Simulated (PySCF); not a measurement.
Excitations are Tamm–Dancoff values on a coarser integration grid. The basis has no diffuse functions, so Rydberg states are missing or too high.

Cartesian coordinates (Å):
SMILES: C1(OC=C1)=O
```xyz
7

O      2.0707    -0.2527     0.4329
C      0.9619    -0.1625     0.0698
C     -0.0866     0.7624    -0.4035
C     -0.8828    -0.3146    -0.4881
O     -0.0228    -1.3053    -0.0638
H     -0.1428     1.8187    -0.5848
H     -1.8976    -0.5460    -0.7723
```
Charge 0, multiplicity 1.

Question: Estimate the S1–T1 gap (TDA), vertical ionisation energy (Delta-SCF) and S1 oscillator strength that M06-2X/def2-TZVP // B3LYP-D3(BJ)/def2-TZVP run with PySCF returns for this input.

Answer: 
```json
{
 "S1–T1 gap (TDA)": "1.26 eV",
 "vertical ionisation energy (Delta-SCF)": "10.13 eV",
 "S1 oscillator strength": "0.049"
}
```
